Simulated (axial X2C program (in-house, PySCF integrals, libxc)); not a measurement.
## Spin–orbit effects down a group: molecules with O, PBE0

Calculated with an in-house all-electron X2C program for linear molecules (integrals from PySCF), spin-free (one-electron X2C) or two-component (2c: spin–orbit coupling with atomic mean-field Coulomb and Gaunt terms, which also bring small scalar terms), in Dyall basis sets with cores contracted in-house; open shells are unrestricted.

Basis sets: Al dyall-v3z, B dyall-v3z, Ga dyall-cv3z, In dyall-cv3z, Nh dyall-cv3z, O dyall-av3z.

```tsv
molecule	spin-free state	Re (Å)	ωe (cm⁻¹)	De (eV)	2c state	Re 2c (Å)	ωe 2c (cm⁻¹)	De 2c (eV)
BO	M_S = 1/2, Λ = 0	1.200	1932.0	8.45	Ω = 1/2	1.200	1932.0	8.45
AlO	M_S = 1/2, Λ = 0	1.629	952.4	4.96	Ω = 1/2	1.629	952.4	4.96
GaO	M_S = 1/2, Λ = 0	1.697	737.9	4.14	Ω = 1/2	1.698	737.5	n/a
InO	M_S = 1/2, Λ = 0	1.922	587.0	3.48	Ω = 1/2	1.922	587.2	n/a
NhO	M_S = 1/2, Λ = 1	2.314	407.4	2.81	Ω = 3/2	2.242	405.0	1.26
```

Task: Work out the shifts from the spin-free to the two-component result.

Result: 

```csv
molecule,2c state,ΔRe (Å),Δωe (cm⁻¹),ΔDe (eV)
BO,Ω = 1/2,0.000,0.0,0.00
AlO,Ω = 1/2,0.000,0.0,0.00
GaO,Ω = 1/2,0.001,-0.4,n/a
InO,Ω = 1/2,0.000,0.2,n/a
NhO,Ω = 3/2,-0.072,-2.4,-1.55
```

Shifts of one unit in the last digit are rounding.

Each entry is the lowest single determinant of a limited PBE0 search at one distance. De goes to single-determinant-based atoms at the same level (for ions the charge split of lowest energy) and is withheld (n/a) where an atom does not fit its ground term or J level. Main or longest-lived isotopes. One determinant is a doubtful description, or other states lie close, for InO, NhO; these need not be ground states, and all values refer to the states named. Some light 2c atoms are not at their ground J level, so De misses part of their lowering (0.04 eV or less). The functionals have no current term, which raises determinants with orbital currents.

Run times: 10 timed runs behind this (inputs of 2 atoms) needed 1.7 to 17 s of wall time each (median 5.4 s), on one thread of Intel Xeon at 2.3 GHz. The hosts were shared with other jobs.
